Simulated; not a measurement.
[Fe(1,2-C2B9H11)2]2- (C₄H₂₂B₁₈Fe²⁻), relaxed as a singlet with RKS r2SCAN-D4/def2-SVP, starting from the GFN1-xTB (ALPB water) geometry. Force threshold 0.03 eV/Å.

Single mean-field runs in def2-SVP are fitted with def2-universal-jkfit. A multiply charged anion in the gas phase is held together partly by the finite basis. The restricted singlet is unstable towards broken spin symmetry in Hartree–Fock (as tested in another run); at r2SCAN-D4/def2-SVP this wasn't settled. The highest occupied level of the charge -2 singlet lies above zero (up to 2.02 eV). The electron is either unbound and held by the finite basis, or the level is raised by self-interaction error. Another isomer (singlet) lies 1.17 eV lower at PBE0-D4/def2-TZVP; other spin states weren't run for this one.

Start:

```
atom    x (Å)    y (Å)    z (Å)
  B1  -1.2539   0.8655  -1.5043
  B2  -2.7559  -1.5258  -2.6334
  B3  -1.5932  -0.1698  -3.0399
  B4  -0.9952  -1.8368  -2.6942
  B5  -3.1504  -1.2605  -0.8232
  B6  -1.9470  -2.5074  -1.3155
  B7  -2.1723   0.2398  -0.1215
  B8  -1.5988  -1.4127   0.1764
  B9  -2.9321   0.1817  -1.8875
 B10   1.5992   1.4122  -0.1767
 B11   2.7559   1.5257   2.6335
 B12   1.9476   2.5073   1.3150
 B13   0.9953   1.8378   2.6936
 B14   2.9317  -0.1820   1.8881
 B15   1.5927   0.1704   3.0401
 B16   2.1723  -0.2401   0.1216
 B17   1.2536  -0.8653   1.5045
 B18   3.1506   1.2600   0.8234
 C19  -0.5002  -1.6873  -1.0549
 C20  -0.3104  -0.4308  -1.9813
 C21   0.3101   0.4311   1.9816
 C22   0.5006   1.6870   1.0546
Fe23  -0.0001  -0.0001   0.0001
 H24   0.3917  -2.3457  -0.9254
 H25  -0.9781   2.0426  -1.8626
 H26  -3.5576  -1.9906  -3.4278
 H27  -1.3752   0.3195  -4.1502
 H28  -0.2774  -2.4962  -3.4417
 H29  -4.2703  -1.5792  -0.3618
 H30   0.7012  -0.2995  -2.4343
 H31  -1.9886  -3.7303  -1.1624
 H32  -2.8364   0.9527   0.7082
 H33  -1.6095  -2.1282   1.2143
 H34  -3.8917   0.9201  -2.2070
 H35  -0.7018   0.3003   2.4342
 H36   1.6103   2.1276  -1.2146
 H37   3.5576   1.9905   3.4279
 H38   1.9896   3.7301   1.1613
 H39   0.2775   2.4975   3.4408
 H40   3.8909  -0.9208   2.2079
 H41  -0.3912   2.3453   0.9246
 H42   1.3744  -0.3186   4.1507
 H43   2.8365  -0.9531  -0.7074
 H44   0.9773  -2.0420   1.8632
 H45   4.2707   1.5781   0.3622
```

```json
{"step": "1", "energy (eV)": "-51052.4311", "largest force component (eV/Å)": "2.017", "SCF passes": "22"}
{"step": "2", "energy (eV)": "-51053.4957", "largest force component (eV/Å)": "0.662", "SCF passes": "22"}
{"step": "3", "energy (eV)": "-51053.6077", "largest force component (eV/Å)": "0.477", "SCF passes": "29"}
{"step": "4", "energy (eV)": "-51053.7644", "largest force component (eV/Å)": "0.130", "SCF passes": "24"}
{"step": "5", "energy (eV)": "-51053.7675", "largest force component (eV/Å)": "0.025", "SCF passes": "24"}
```

Force components are those of the run's own axes.

End:

```xyz
45

B    -1.1798    0.8564   -1.5031
B    -2.6779   -1.4295   -2.4903
B    -1.5235   -0.1558   -2.9501
B    -0.9530   -1.7924   -2.6264
B    -3.0458   -1.2107   -0.7556
B    -1.8716   -2.4404   -1.2680
B    -2.1331    0.2174   -0.1408
B    -1.5272   -1.4268    0.1781
B    -2.8289    0.2131   -1.8039
B     1.5280    1.4222   -0.1797
B     2.6755    1.4341    2.4899
B     1.8681    2.4400    1.2641
B     0.9496    1.7935    2.6232
B     2.8313   -0.2100    1.8080
B     1.5237    0.1590    2.9516
B     2.1367   -0.2199    0.1441
B     1.1834   -0.8574    1.5065
B     3.0459    1.2116    0.7563
C    -0.3486   -1.7119   -1.0166
C    -0.1515   -0.4179   -1.9697
C     0.1520    0.4157    1.9694
C     0.3473    1.7083    1.0134
Fe    0.0011   -0.0025    0.0001
H     0.4999   -2.3888   -0.8951
H    -0.9130    2.0048   -1.7762
H    -3.4534   -1.9029   -3.2933
H    -1.3668    0.2870   -4.0647
H    -0.3673   -2.4743   -3.4315
H    -4.1223   -1.5434   -0.3026
H     0.8209   -0.2807   -2.4477
H    -1.9655   -3.6424   -1.1718
H    -2.6772    0.9181    0.6980
H    -1.5307   -2.0547    1.2128
H    -3.7438    0.9413   -2.1318
H    -0.8206    0.2776    2.4467
H     1.5314    2.0475   -1.2159
H     3.4495    1.9107    3.2925
H     1.9591    3.6420    1.1645
H     0.3613    2.4762    3.4258
H     3.7478   -0.9349    2.1390
H    -0.5025    2.3832    0.8894
H     1.3667   -0.2813    4.0672
H     2.6840   -0.9211   -0.6923
H     0.9186   -2.0056    1.7826
H     4.1223    1.5456    0.3037
```

By distances, no bond broke or formed. The bond that changes most is B7–B9, from 1.92 to 1.80 Å (atoms count from 1).

No frequencies were taken in this run, so the end may be a saddle point.

Run time 29 s (2 threads of AMD EPYC 7R13 on a shared host and a share (18 GiB) of an NVIDIA H100 80GB HBM3), peak host memory 0.95 GiB.
